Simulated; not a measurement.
Md I, configuration [Rn] 5f13 7s2.

Calculated with a radial shooting solver on a logarithmic mesh with Libxc functionals: scalar-relativistic Kohn-Sham, PBE, spin-unpolarised, spherical densities, point nucleus.

Energy parts (hartree):
total: -35654.0055
kinetic: 44093.9113
electron-nucleus: -92273.7155
Hartree: 13087.3087
exchange-correlation: -561.5101

Orbitals (lengths in bohr, moments of r in powers of bohr; r(max) is where P^2 peaks; r(90%) holds 90 % of the orbital's charge):
orbital  occ.  eigenvalue (hartree)      <r^2>  r(90%)    r(max)
1s          2             -5390.859  0.0001975  0.0221  0.006740
2s          2             -1045.896   0.002916  0.0776   0.04142
2p          6             -834.0036   0.002774  0.0779   0.03660
3s          2             -271.5765    0.01875   0.188    0.1182
3p          6             -214.0740    0.02106   0.202    0.1237
3d         10             -171.8211    0.01770   0.190    0.1016
4s          2             -72.72853    0.08491   0.392    0.2622
4p          6             -54.05562     0.1023   0.433    0.2855
4d         10             -37.95275     0.1105   0.457    0.2879
4f         14             -21.77234     0.1041   0.459    0.2458
5s          2             -16.73183     0.3445   0.782    0.5324
5p          6             -10.73703     0.4484   0.897    0.5982
5d         10              -5.19999     0.6042    1.06    0.6660
6s          2              -2.27892      1.684    1.75     1.116
6p          6              -0.92818      2.856    2.32     1.374
5f         13              -0.19793      1.496    1.77    0.8040
7s          2              -0.15017      16.56    5.68     3.150
7p          0              -0.02974      47.96    9.84     5.056
6d          0              -0.01358      27.51    8.03     2.476

The highest occupied level is 7s at -4.086 eV. The density falls to 0.001 e/bohr^3 at r = 4.98 bohr. For comparison, the ionisation energy in NIST's Atomic Spectra Database is 6.6 eV (semi-empirical). In exact Kohn-Sham theory the highest level is minus the ionisation energy, but local and semilocal functionals leave it too shallow, through self-interaction and a potential that decays too fast; potentials with the right tail come closer. Summed over all electrons, <r^2> = 86.21 bohr^2, which gives a Langevin (diamagnetic) susceptibility term of -68.3 x 10^-6 cm^3/mol.

Beside tabulated values, note that spin-unpolarised runs miss the spin-polarisation part of the exchange energy of open shells, and scalar-relativistic runs lack spin-orbit coupling.

Time and hardware: the run behind this took 0.24 s on one thread (processor not recorded).
